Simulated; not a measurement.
The californium ion Cf50+, configuration [Kr] 4d10 4f2. Method: scalar-relativistic Kohn-Sham, PBE, spin-polarised, spherical densities, finite nucleus; open shells are filled with parallel spins first (spin-orbit coupling, left out, can overturn this in heavy ions); Fermi nuclear charge, rms radius 5.84 fm (estimated from 0.836 A^(1/3) + 0.57 fm); computed with a radial shooting solver on a logarithmic mesh with Libxc functionals.

Unscreened Slater integrals over Kohn-Sham orbitals (eV). They are taken over the spin-up orbitals.

integral,value
"F0(4f,4f)",90.759
"F2(4f,4f)",48.915
"F4(4f,4f)",32.148
"F6(4f,4f)",23.599
"F0(4f,4d)",85.804
"F2(4f,4d)",42.658
"F4(4f,4d)",27.672
"G1(4f,4d)",42.522
"G3(4f,4d)",29.759
"G5(4f,4d)",21.998
"F0(4f,4p)",85.902
"F2(4f,4p)",43.242
"G2(4f,4p)",33.562
"G4(4f,4p)",24.858
"F0(4f,4s)",89.067
"G3(4f,4s)",31.584
"F0(4d,4d)",83.123
"F2(4d,4d)",42.271
"F4(4d,4d)",28.789
"F0(4d,4p)",83.109
"F2(4d,4p)",42.457
"G1(4d,4p)",52.858
"G3(4d,4p)",33.843
"F0(4d,4s)",85.680
"G2(4d,4s)",42.607
"F0(4p,4p)",83.339
"F2(4p,4p)",43.257
"F0(4p,4s)",85.858
"G1(4p,4s)",57.099
"F0(4s,4s)",88.756

Derived for the open shells (J is the average intra-shell exchange parameter used in DFT+U). 4f: F4/F2 = 0.657, F6/F2 = 0.482, J = (286 F2 + 195 F4 + 250 F6)/6435 = 4.065 eV.

The calculation behind this took 0.21 s on one thread (processor not recorded).
